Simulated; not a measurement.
Cu(AsMe3)(CN) (C₄H₉AsCuN). Total charge 0; singlet. Geometry r2SCAN-D4/def2-SVP; atoms count from 1.

```xyz
16

Cu   -2.0938    0.0605    0.9216
As   -0.0119   -0.0019    0.0042
C     0.8206   -1.7534   -0.1632
C     0.1646    0.6828   -1.8093
C     1.3776    0.9981    0.9304
H     1.8192   -1.6628   -0.6162
H     0.1882   -2.3981   -0.7903
H     0.9073   -2.2115    0.8325
H    -0.4848    0.1036   -2.4814
H    -0.1565    1.7340   -1.8340
H     1.2084    0.6075   -2.1490
H     1.0904    2.0582    0.9805
H     1.4789    0.6151    1.9560
H     2.3384    0.9004    0.4032
C    -3.7882    0.1159    1.6708
N    -4.8583    0.1518    2.1444
```

Question: Estimate the Mulliken populations from the PBE0/def2-TZVP orbitals of the program.

Answer: 
```csv
atom,charge (e),d electrons
Cu1,-0.19,9.80
As2,0.55,–
C3,-0.46,–
C4,-0.46,–
C5,-0.46,–
H6,0.15,–
H7,0.16,–
H8,0.16,–
H9,0.16,–
H10,0.16,–
H11,0.15,–
H12,0.16,–
H13,0.16,–
H14,0.15,–
C15,-0.30,–
N16,-0.09,–
```
Mulliken values depend strongly on the basis.

Question: And the Mayer bond orders between heavy atoms (over 0.3)?

Answer: Cu1–As2 0.85 (2.28 Å); Cu1–C15 0.75 (1.85 Å); As2–C3 0.98 (1.95 Å); As2–C4 0.98 (1.95 Å); As2–C5 0.98 (1.95 Å); C15–N16 2.98 (1.17 Å).
